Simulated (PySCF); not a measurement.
Compound: Ga(NH3)Et3, C6H18GaN.
Geometry (PBE0-D3(BJ)/def2-SVP, Å), atoms numbered from 1 in this order:
```xyz
26
C6H18GaN angstrom
Ga     0.0031   -0.0028   -0.4129
N     -0.0291    0.0072    1.7703
H      0.1561   -0.9243    2.1409
H     -0.9359    0.3079    2.1248
H      0.6769    0.6380    2.1481
C      1.9895   -0.0311   -0.6677
C      2.6994   -1.2274   -0.0400
H      2.4208    0.9127   -0.2868
H      2.1857   -0.0135   -1.7547
H      3.7915   -1.2219   -0.2040
H      2.5533   -1.2721    1.0546
H      2.3203   -2.1818   -0.4413
C     -0.9615    1.7249   -0.7190
C     -0.2979    2.9485   -0.0932
H     -2.0026    1.6297   -0.3594
H     -1.0525    1.8719   -1.8100
H     -0.8495    3.8869   -0.2797
H     -0.2063    2.8589    1.0045
H      0.7250    3.0972   -0.4771
C     -1.0120   -1.7041   -0.7038
C     -2.4159   -1.7192   -0.1041
H     -0.4227   -2.5567   -0.3197
H     -1.0754   -1.8716   -1.7940
H     -2.9601   -2.6618   -0.2910
H     -2.4025   -1.5852    0.9929
H     -3.0393   -0.9043   -0.5077
```

Level of theory: TDDFT PBE0/def2-SVPD, vertical, gas phase, core orbitals frozen in the response (PySCF 2.14.0, density-fitted response routines). Relativistic effects, spin–orbit coupling among them, are left out although an element past zinc is present.

Frontier orbitals with the atoms that hold most of them (Löwdin shares over 4%, at most four atoms; ? is withheld):

```
orbital  ε (eV)                             atoms
 HOMO-3   -8.98  C13 20%, C14 16%, H16 8%, H15 8%
 HOMO-2   -8.26  N2 18%, Ga1 11%, C20 11%, C6 11%
 HOMO-1   -6.30  C20 29%, Ga1 18%, C6 18%, C21 8%
   HOMO   -6.30  C13 30%, Ga1 18%, C6 16%, C14 7%
   LUMO       ?                                 ?
 LUMO+1    0.88    Ga1 33%, H9 6%, H23 6%, H16 6%
 LUMO+2    0.99    C7 10%, C14 10%, Ga1 7%, H3 7%
```

(1) Give the leading atoms of the LUMO.

(2) What is the LUMO energy, and the HOMO–LUMO gap?

Answers

(1) Ga1 (bonded to 3 C and N) 23%; H5 (bonded to N) 12%; H3 (bonded to N) 11%; H4 (bonded to N) 11%. By element: hydrogen 34% or more, gallium 23%.

(2) ε(LUMO) = -0.38 eV; the gap is 5.92 eV (0.2174 hartree).

Within 0.03 eV of a neighbour in this list lie HOMO-1/HOMO (point group found: C3); within a degenerate set the shares of single atoms can hang on how the components are chosen.

Q: The HOMO–LUMO gap is 5.92 eV. Where does the response calculation put the lowest singlet, and from which orbitals?

A: S1 is at 4.97 eV (f = 0.0029), 0.94 eV below the gap, made of HOMO-1/HOMO→LUMO (99%). S1/S2 lie within about 0.01 eV of each other. Without the coupling terms of the response equations the lowest excitation would equal the gap.

Next come S2 at 4.97 eV (f 0.0029), HOMO-1/HOMO→LUMO (99%); S3 at 6.08 eV (f 0.021), HOMO-1/HOMO→LUMO+1 (≥89%); S4 at 6.08 eV (f 0.021), HOMO-1/HOMO→LUMO+1 (≥89%); S5 at 6.27 eV (f 0.0004), HOMO-1/HOMO→LUMO+2 (≥47%), HOMO-1/HOMO→LUMO+3 (≥43%).

Orbitals of the list HOMO-3 to LUMO+2 that lie within 0.01 eV of each other are written together with a slash and their weights summed (≥ marks a lower bound); for degenerate orbitals outside that list single weights are arbitrary.

On 2 threads of an Intel Xeon Platinum 8259CL at 2.50 GHz, shared host, this took 2.0 min wall, 4.4 min CPU (with the writing of density and orbital grids) and 2.0 GiB of memory at its peak.

One conformer stands for the species.
